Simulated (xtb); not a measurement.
xtb input (GFN2-xTB):

```bash
xtb mol.xyz --gfn 2 --ohess tight --chrg -1 --uhf 0
```
mol.xyz:
```
5

Cl     2.00760898     0.92901153    -0.04976360
C      0.86649286    -0.43551178    -0.05202651
C     -0.42982936    -0.37903045     0.01120702
Cl    -1.36901692     1.10729618     0.01932491
H     -1.09724642    -1.23016153     0.04852475
```

The 1,2-dichlorovinyl anion of the input does not survive the optimisation: chloride leaves the CH carbon, and the run ends at the linear hydrogen-bonded complex of chloroacetylene and chloride, Cl–C≡C–H···Cl⁻. The energies and gap below are those of this complex. In the thermochemistry xtb treated it as a nonlinear rotor with 9 vibrations, so one component of the lowest, doubly degenerate bend is missing from the enthalpy and free energy; the total energy and gap are unaffected.

End of the output:

```
           -------------------------------------------------
          | TOTAL ENERGY              -14.058837554326 Eh   |
          | TOTAL ENTHALPY            -14.033758949984 Eh   |
          | TOTAL FREE ENERGY         -14.066834262080 Eh   |
          | GRADIENT NORM               0.000321598825 Eh/α |
          | HOMO-LUMO GAP               4.178772458505 eV   |
           -------------------------------------------------

------------------------------------------------------------------------
------------------------------------------------------------------------
 total:
 SCF:
 ANC optimizer:
 analytical hessian:
Note: The following floating-point exceptions are signalling: IEEE_UNDERFLOW_FLAG IEEE_DENORMAL
normal termination of xtb
```
